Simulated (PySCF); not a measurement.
C₂H₄BFO₂, SMILES O[C@@H]1COB1F.

Geometry: PBE0-D3(BJ)/def2-SVP. The structure was generated by enumeration; whether it is a known compound was not checked. The values are those of a single conformer.

Two levels are set side by side: TDA-PBE/def2-SVPD (PySCF) and TDA-B3LYP/def2-SVPD (PySCF). Vertical, same geometry. The lowest singlet is HOMO→LUMO 98 % with PBE and HOMO→LUMO 99 % with the other functional; states are paired by order. Differences are taken from unrounded values.

| quantity | TDA-B3LYP |
|---|---|
| lowest singlet excitation (eV) | 5.94 |
| lowest triplet excitation (TDA) (eV) | 5.47 |

### Question
What does TDA-PBE give, and how far is it from TDA-B3LYP? (The exact figures need the calculation; the answer reports its results.)

### Answer

| quantity | TDA-PBE | TDA-PBE minus TDA-B3LYP |
|---|---|---|
| lowest singlet excitation (eV) | 5.31 | -0.62 |
| lowest triplet excitation (TDA) (eV) | 4.89 | -0.58 |

A lower first singlet is the usual sign of a functional without exact exchange. Differences between two approximate levels are no errors against the true value.

Rough cost on one machine, each run with all the roots and properties that it gave: TDA-B3LYP against TDA-PBE about 2 times.
